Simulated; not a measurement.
One change: `[SeH]C1CO1` becomes `[ZnH][CH2]C1CO1`.

PBE0-D4/def2-TZVP geometries, multiplicity 1. Each molecule was computed in one conformer, which needn't be the lowest.

Scalar relativity is left out up to krypton.

| property | `[SeH]C1CO1` |
| --- | --- |
| size of the dipole moment (B3LYP/def2-TZVPP) / D | 2.32 |
| size of the dipole moment (PBE/def2-TZVPP) / D | 2.20 |
| HOMO–LUMO gap (PBE/def2-TZVPP) / eV | 4.59 |
| LUMO energy (B3LYP/def2-TZVPP) / eV | -0.36 |
| HOMO–LUMO gap (ωB97M-V/def2-TZVPP) / eV | 10.82 |
| HOMO energy (ωB97M-V/def2-TZVPP) / eV | -8.98 |

Problem. Give the same properties after the change, and the shifts. (An estimate is asked.)

Solution. The calculation gave: 
```json
{"property": "size of the dipole moment (B3LYP/def2-TZVPP) / D", "`[ZnH][CH2]C1CO1`": "2.23", "shift": "-0.09"}
{"property": "size of the dipole moment (PBE/def2-TZVPP) / D", "`[ZnH][CH2]C1CO1`": "2.11", "shift": "-0.09"}
{"property": "HOMO–LUMO gap (PBE/def2-TZVPP) / eV", "`[ZnH][CH2]C1CO1`": "5.14", "shift": "0.55"}
{"property": "LUMO energy (B3LYP/def2-TZVPP) / eV", "`[ZnH][CH2]C1CO1`": "-0.52", "shift": "-0.16"}
{"property": "HOMO–LUMO gap (ωB97M-V/def2-TZVPP) / eV", "`[ZnH][CH2]C1CO1`": "10.53", "shift": "-0.29"}
{"property": "HOMO energy (ωB97M-V/def2-TZVPP) / eV", "`[ZnH][CH2]C1CO1`": "-9.46", "shift": "-0.48"}
```

With PBE0 the HOMO falls by 0.50 eV and the LUMO falls by 0.17 eV, so the gap widens by about 0.33 eV. PBE moves the HOMO by -0.53 eV and ωB97M-V by -0.48 eV. Dipoles are sizes alone; their direction can turn.

B3LYP here is the variant with VWN-RPA as its local correlation; programs differ in this.

Spin–orbit coupling is left out; it splits and shifts lone-pair levels of the heavy atoms by tenths of an eV.

Positive LUMOs are unbound, so they and the gaps depend on the basis.

Wall times of runs on species here (8 to 11 atoms): PBE0-D4/def2-TZVPP single point (2 runs), 1.5 to 1.9 s each on 2 threads, plus one NVIDIA H100 GPU for one of the runs; B97M-V/def2-TZVPP single point, 4 s on 2 threads; PBE0-D4/def2-TZVP relaxation (2 runs), 9.6 to 16 s each on 2 threads, plus one NVIDIA H100 GPU for one of the runs; PBE0-D4/def2-TZVP vibrational analysis, 60 s on 2 threads. They ran on AMD EPYC 7R13 or AMD EPYC 9R45. The hosts and some GPUs were shared, so the times are rough. The program was a development build.
